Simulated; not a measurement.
```yaml
crystal:
  periodic: [false, false, false]
  atoms:
    - {symbol: In, position_ang: [0.492059, 1.660628, 0.619333]}
    - {symbol: H, position_ang: [-0.307533, 3.086218, 0.016097]}
    - {symbol: H, position_ang: [1.145839, 1.381398, 2.202270]}
    - {symbol: C, position_ang: [1.378472, 0.419777, -1.010485]}
    - {symbol: C, position_ang: [2.100908, -0.761668, -0.695181]}
    - {symbol: C, position_ang: [2.824814, -1.458612, -1.672802]}
    - {symbol: C, position_ang: [2.834118, -0.997369, -3.000647]}
    - {symbol: C, position_ang: [2.125282, 0.162748, -3.345356]}
    - {symbol: C, position_ang: [1.408557, 0.864402, -2.358961]}
    - {symbol: In, position_ang: [-1.150712, -0.509023, -1.340630]}
    - {symbol: H, position_ang: [-0.710794, -2.143028, -1.725244]}
    - {symbol: H, position_ang: [-1.861099, 0.692666, -2.383124]}
    - {symbol: C, position_ang: [-1.553150, -0.114176, 0.819036]}
    - {symbol: C, position_ang: [-1.081267, -1.016347, 1.809268]}
    - {symbol: C, position_ang: [-1.472726, -0.899730, 3.150424]}
    - {symbol: C, position_ang: [-2.340020, 0.135470, 3.540529]}
    - {symbol: C, position_ang: [-2.818369, 1.046552, 2.587502]}
    - {symbol: C, position_ang: [-2.430832, 0.919529, 1.241152]}
    - {symbol: H, position_ang: [2.098396, -1.142679, 0.340161]}
    - {symbol: H, position_ang: [3.381439, -2.369829, -1.402814]}
    - {symbol: H, position_ang: [3.396026, -1.548058, -3.770873]}
    - {symbol: H, position_ang: [2.129677, 0.526121, -4.385158]}
    - {symbol: H, position_ang: [0.863771, 1.779891, -2.643356]}
    - {symbol: H, position_ang: [-0.393710, -1.830109, 1.522612]}
    - {symbol: H, position_ang: [-1.097232, -1.614682, 3.899351]}
    - {symbol: H, position_ang: [-2.642188, 0.232684, 4.594802]}
    - {symbol: H, position_ang: [-3.497174, 1.859487, 2.890188]}
    - {symbol: H, position_ang: [-2.822561, 1.637737, 0.501876]}
basis:
  gaussian: {orbitals: def2-TZVP, initial_orbitals: start.molden}
hamiltonian: {xc: pbe0, dispersion: d4}
scf: {omitted_lower_state_checks: [starts]}
output: {orbitals: {seedname: orbitals}}
```

The file start.molden holds the orbitals of an earlier run on this structure, at another level or in another basis.

```sh
$ dft run in.yaml --threads 4 --pin off --events-out ev --progress --plain --max-ram 6963MiB
```

Does this run fit into the memory that it is given?

No. It has 556 basis functions, and the program plans for 7.37 GiB where 6.79 GiB are given.

The PBE0-D4/def2-TZVP single point behind this (28 atoms in its input) lasted 21 s of wall time on 4 threads of Arm Neoverse V1. The host was shared with other jobs. The program was a development build.
